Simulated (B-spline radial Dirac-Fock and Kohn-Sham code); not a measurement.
**Scattering functions of Rn⁴²⁺**

System: radon as Rn⁴²⁺ in the configuration 1s2 2s2 2p6 3s2 3p6 3d10 4s2 4p6 4d8.

The run's input, task.json:

```json
{"items": [{
  "Z": 86,
  "q": 42,
  "cfg": [[1, 0, 2], [2, 0, 2], [2, 1, 6], [3, 0, 2], [3, 1, 6], [3, 2, 10], [4, 0, 2], [4, 1, 6], [4, 2, 8]],
  "A": 222,
  "rrms": 5.6915,
  "do": ["scatter"],
  "s": [0.0, 0.05, 0.1, 0.15, 0.2, 0.25, 0.3, 0.35, 0.4, 0.45, 0.5, 0.6, 0.7, 0.8, 0.9, 1.0, 1.1, 1.2, 1.4, 1.6, 1.8, 2.0, 2.5, 3.0, 3.5, 4.0, 5.0, 6.0],
  "pz": [0, 0.1, 0.2, 0.3, 0.4, 0.5, 0.6, 0.8, 1.0, 1.2, 1.4, 1.6, 1.8, 2.0, 2.5, 3.0, 4.0, 5.0, 7.0, 10.0, 15.0, 20.0, 30.0, 40.0, 60.0, 100.0],
  "hv_scatter": [5000, 8047.8, 10000, 20000, 50000, 100000, 200000, 500000]
}]}
```

Command: `python xray_run.py task.json out`

The computed values come from an atomic code on a B-spline grid: relativistic Hartree-Fock (Dirac-Fock) wave functions, averaged over the configuration. f₀ is the Fourier transform of the spherical electron density, S the Waller-Hartree incoherent function, and s = sin θ/λ.

```
s (Å⁻¹)      f₀       S
      0  44.000   0.000
   0.05  43.950   0.042
    0.1  43.801   0.166
   0.15  43.553   0.370
    0.2  43.211   0.652
   0.25  42.777   1.005
    0.3  42.257   1.425
   0.35  41.655   1.904
    0.4  40.979   2.436
   0.45  40.234   3.013
    0.5  39.428   3.627
    0.6  37.665   4.938
    0.7  35.754   6.314
    0.8  33.760   7.709
    0.9  31.742   9.090
      1  29.754  10.437
    1.1  27.842  11.737
    1.2  26.038  12.988
    1.4  22.846  15.342
    1.6  20.255  17.513
    1.8  18.220  19.506
      2  16.630  21.317
    2.5  13.773  25.032
      3  11.494  27.808
    3.5   9.442  30.000
      4   7.745  31.819
      5   5.655  34.670
      6   4.696  36.766
```

f₀ starts at the number of electrons, 44, and has fallen to half at s ≈ 1.47 Å⁻¹. The sum of ⟨r²⟩ over the electrons is 2.715 bohr².
